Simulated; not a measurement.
**Nudged elastic band run: AlCl₂FH₂O**

input.yaml

```yaml
crystal:
  periodic: [false, false, false]
  atoms:
    - { symbol: Al, position_ang: [-0.048273, 0.118514, 0.106695] }
    - { symbol: O, position_ang: [-0.198133, -0.050704, 1.805501] }
    - { symbol: H, position_ang: [-0.410932, -0.768282, 2.374775] }
    - { symbol: Cl, position_ang: [1.724676, -0.513506, -0.825949] }
    - { symbol: Cl, position_ang: [-1.793215, 0.233653, -1.057427] }
    - { symbol: F, position_ang: [0.315688, 1.991605, 0.700628] }
    - { symbol: H, position_ang: [0.207089, 1.770318, 1.596576] }
basis:
  gaussian: { orbitals: def2-SVP }
hamiltonian:
  xc: hf
neb:
  order_check: false
  images: 9
  f_tol: 0.05
  max_iterations: 60
  final_atoms:
    - { symbol: Al, position_ang: [0.11315238, 0.54284445, -0.12231685] }
    - { symbol: O, position_ang: [-0.01311134, 0.15343858, 1.78801294] }
    - { symbol: H, position_ang: [-0.73300046, -0.36865758, 2.1271087] }
    - { symbol: Cl, position_ang: [1.76624395, -0.54061335, -0.84294604] }
    - { symbol: Cl, position_ang: [-1.81562978, -0.07621366, -0.73283414] }
    - { symbol: F, position_ang: [0.34356413, 2.16727538, 0.12769523] }
    - { symbol: H, position_ang: [0.13568112, 0.90352417, 2.35607915] }
  initial_path:
    images:
      - { positions_ang: [[-0.048273, 0.118514, 0.106695], [-0.198133, -0.050704, 1.805501], [-0.410932, -0.768282, 2.374775], [1.724676, -0.513506, -0.825949], [-1.793215, 0.233653, -1.057427], [0.315688, 1.991605, 0.700628], [0.207089, 1.770318, 1.596576]] }
      - { positions_ang: [[-0.04182032, 0.09486734, 0.08522262], [-0.15863895, -0.04110241, 1.87025595], [-0.51179636, -0.66641043, 2.39434332], [1.76100979, -0.42127969, -0.88668353], [-1.82545831, 0.19813288, -1.06627201], [0.34543225, 1.95867656, 0.68569067], [0.22817192, 1.65871374, 1.61824198]] }
      - { positions_ang: [[-0.03536765, 0.07122069, 0.06375024], [-0.1191449, -0.03150082, 1.93501089], [-0.61266073, -0.56453885, 2.41391165], [1.79734357, -0.32905338, -0.94741806], [-1.85770162, 0.16261276, -1.07511703], [0.3751765, 1.92574812, 0.67075335], [0.24925483, 1.54710948, 1.63990796]] }
      - { positions_ang: [[-0.02891497, 0.04757403, 0.04227786], [-0.07965085, -0.02189923, 1.99976584], [-0.71352509, -0.46266728, 2.43347997], [1.83367736, -0.23682707, -1.0081526], [-1.88994494, 0.12709264, -1.08396204], [0.40492075, 1.89281968, 0.65581602], [0.27033775, 1.43550522, 1.66157395]] }
      - { positions_ang: [[-0.0224623, 0.02392737, 0.02080548], [-0.0401568, -0.01229764, 2.06452079], [-0.81438946, -0.3607957, 2.45304829], [1.87001114, -0.14460076, -1.06888713], [-1.92218825, 0.09157252, -1.09280706], [0.434665, 1.85989124, 0.6408787], [0.29142066, 1.32390096, 1.68323993]] }
      - { positions_ang: [[-0.01600962, 0.00028072, -0.0006669], [-0.00066275, -0.00269605, 2.12927573], [-0.91525382, -0.25892413, 2.47261662], [1.90634493, -0.05237445, -1.12962166], [-1.95443156, 0.0560524, -1.10165207], [0.46440926, 1.8269628, 0.62594137], [0.31250358, 1.21229671, 1.70490591]] }
      - { positions_ang: [[0.00982278, 0.10879347, -0.02499689], [-0.00315247, 0.02853088, 2.06102317], [-0.87880315, -0.28087082, 2.40351503], [1.87832473, -0.15002223, -1.07228653], [-1.92667121, 0.02959919, -1.02788849], [0.44024023, 1.89502531, 0.52629215], [0.27713909, 1.1505422, 1.83514056]] }
      - { positions_ang: [[0.03565518, 0.21730621, -0.04932688], [-0.00564219, 0.0597578, 1.99277062], [-0.84235248, -0.30281751, 2.33441345], [1.85030453, -0.24767001, -1.01495141], [-1.89891085, 0.00314598, -0.9541249], [0.41607121, 1.96308783, 0.42664292], [0.24177459, 1.08878769, 1.96537521]] }
      - { positions_ang: [[0.06148758, 0.32581896, -0.07365687], [-0.0081319, 0.09098473, 1.92451806], [-0.8059018, -0.3247642, 2.26531187], [1.82228434, -0.34531779, -0.95761629], [-1.87115049, -0.02330723, -0.88036132], [0.39190218, 2.03115035, 0.32699369], [0.2064101, 1.02703318, 2.09560985]] }
      - { positions_ang: [[0.08731998, 0.43433171, -0.09798686], [-0.01062162, 0.12221166, 1.8562655], [-0.76945113, -0.34671089, 2.19621028], [1.79426414, -0.44296557, -0.90028116], [-1.84339014, -0.04976044, -0.80659773], [0.36773316, 2.09921286, 0.22734446], [0.17104561, 0.96527868, 2.2258445]] }
      - { positions_ang: [[0.11315238, 0.54284445, -0.12231685], [-0.01311134, 0.15343858, 1.78801294], [-0.73300046, -0.36865758, 2.1271087], [1.76624395, -0.54061335, -0.84294604], [-1.81562978, -0.07621366, -0.73283414], [0.34356413, 2.16727538, 0.12769523], [0.13568112, 0.90352417, 2.35607915]] }
```

Command:

```bash
$ dft run input.yaml --threads 1 --pin off --max-ram 2048MiB --backend cpu --events-out ev --progress --plain --runs-dir out
```

Output, in part (warnings, iteration lines, the closing report on the highest movable image, with atoms numbered from 0):

```
NEB end point (image 0): max|allowed force component| = 9.771e-3 eV/Å (the criterion of neb.relax_end_points is 1.000e-2)
NEB end point (image 10): max|allowed force component| = 2.260e-2 eV/Å (the criterion of neb.relax_end_points is 1.000e-2)
NEB iter   1: max|band force component| = 5.502e0 eV/Å  barrier→ = 2.0575 eV  barrier← = 3.2225 eV  Δτ_max = 0.2000 Å  (378 SCF iters)
NEB iter   2: max|band force component| = 2.435e0 eV/Å  barrier→ = 0.7525 eV  barrier← = 1.9175 eV  Δτ_max = 0.2000 Å  (287 SCF iters)
NEB iter   3: max|band force component| = 3.270e0 eV/Å  barrier→ = 0.2580 eV  barrier← = 1.4230 eV  Δτ_max = 0.0996 Å  (292 SCF iters)
NEB iter   4: max|band force component| = 1.200e0 eV/Å  barrier→ = 0.1491 eV  barrier← = 1.3141 eV  Δτ_max = 0.1990 Å  (290 SCF iters)
NEB iter   5: max|band force component| = 1.009e0 eV/Å  barrier→ = 0.1614 eV  barrier← = 1.3264 eV  Δτ_max = 0.0397 Å  (295 SCF iters)
NEB iter   6: max|band force component| = 4.907e-1 eV/Å  barrier→ = 0.1497 eV  barrier← = 1.3147 eV  CI = image 4  Δτ_max = 0.0705 Å  (292 SCF iters)
NEB iter   7: max|band force component| = 3.844e-1 eV/Å  barrier→ = 0.1383 eV  barrier← = 1.3034 eV  CI = image 4  Δτ_max = 0.0737 Å  (302 SCF iters)
NEB iter   8: max|band force component| = 2.362e-1 eV/Å  barrier→ = 0.1434 eV  barrier← = 1.3085 eV  CI = image 4  Δτ_max = 0.0148 Å  (299 SCF iters)
NEB iter   9: max|band force component| = 7.398e-2 eV/Å  barrier→ = 0.1412 eV  barrier← = 1.3062 eV  CI = image 4  Δτ_max = 0.0294 Å  (300 SCF iters)
NEB iter  10: max|band force component| = 8.000e-2 eV/Å  barrier→ = 0.1402 eV  barrier← = 1.3052 eV  CI = image 4  Δτ_max = 0.0148 Å  (306 SCF iters)
NEB iter  11: max|band force component| = 1.148e-1 eV/Å  barrier→ = 0.1397 eV  barrier← = 1.3048 eV  CI = image 4  Δτ_max = 0.0074 Å  (297 SCF iters)
NEB iter  12: max|band force component| = 4.338e-2 eV/Å  barrier→ = 0.1395 eV  barrier← = 1.3046 eV  CI = image 4  Δτ_max = 0.0147 Å  (275 SCF iters)
NEB iter  13: max|band force component| = 1.704e-1 eV/Å  barrier→ = 0.1393 eV  barrier← = 1.3043 eV  CI = image 4  Δτ_max = 0.0258 Å  (34 SCF iters)
NEB iter  14: max|band force component| = 2.565e-2 eV/Å  barrier→ = 0.1391 eV  barrier← = 1.3042 eV  CI = image 4  Δτ_max = 0.0000 Å  (622 SCF iters)
Total energy: -36357.23552117 eV, -1336.1037615836 hartree
Atom 0 at     0.025156     0.241024     0.014332 Å, force    -0.009915     0.004959     0.003822 eV/Å
Atom 1 at    -0.068893     0.042393     1.784979 Å, force     0.008125     0.004346    -0.008069 eV/Å
Atom 2 at    -0.535784    -0.480443     2.414645 Å, force     0.002656    -0.006528     0.007349 eV/Å
Atom 3 at     1.771240    -0.430484    -0.924002 Å, force    -0.000753     0.002476     0.005576 eV/Å
Atom 4 at    -1.806136     0.152668    -1.003619 Å, force    -0.002155    -0.001171    -0.004469 eV/Å
Atom 5 at     0.288783     1.934715     0.777425 Å, force     0.016003    -0.000833    -0.005574 eV/Å
Atom 6 at     0.122534     1.321724     1.637039 Å, force    -0.013960    -0.003250     0.001366 eV/Å
Dipole moment:    -0.177599    -0.062680     0.752220 e Å
```

The run converged. The band force fell under the threshold earlier too, but the program's further tests of the path sent the band on. A vibrational analysis at the climbing image gives one clearly imaginary mode, 1010i cm⁻¹: a first-order saddle point. The orbitals stay closed-shell, which can raise the energy where a bond breaks towards radicals; this wasn't checked here.

Final band (atoms are numbered from 1 in the order of the input):

```
image  path coordinate (Å)  energy (kcal/mol)  F6–H7 (Å)  O2–H7 (Å)
    0                 0.00                0.0       0.93       1.88
    1                 0.17                0.1       0.93       1.80
    2                 0.35                0.7       0.95       1.65
    3                 0.52                1.9       0.98       1.49
    4                 0.69                3.2       1.07       1.30
    5                 0.93               -4.3       1.32       1.08
    6                 1.17              -17.1       1.61       0.98
    7                 1.41              -23.3       1.91       0.96
    8                 1.65              -25.8       2.19       0.95
    9                 1.89              -26.7       2.43       0.95
   10                 2.14              -26.9       2.57       0.95
```

The run took 5.2 min on 1 thread of Arm Neoverse N1, on a shared host, peak memory 0.2 GiB.
